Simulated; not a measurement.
CH3GeNSi, SMILES `[C-]#[N+][Ge][SiH3]` (charge 0, multiplicity 3).

Cartesian coordinates (Å):
```xyz
7

C      3.2674    -0.0472     0.5964
N      2.1957    -0.4841     0.3866
Ge     0.5786    -1.3068     0.0520
Si    -1.2447     0.2556    -0.0424
H     -2.4274    -0.5960    -0.3078
H     -1.0104     1.2214    -1.1445
H     -1.3592     0.9571     1.2603
```
Charge 0, spin multiplicity 3.

Problem. For this triplet state of the germylene, give the CASSCF energy and the corrected energy for frozen-core SC-NEVPT2@CASSCF(2e,2o)/cc-pVTZ // PBE0-D3(BJ)/def2-TZVP.

Solution. 
| Property | Result |
|---|---|
| CASSCF energy | -2458.3881 Ha |
| corrected energy | -2458.9825 Ha |

A triplet in a (2e,2o) space is a single configuration, so both natural occupations are 1.00 by construction and the CASSCF energy equals the ROHF energy.
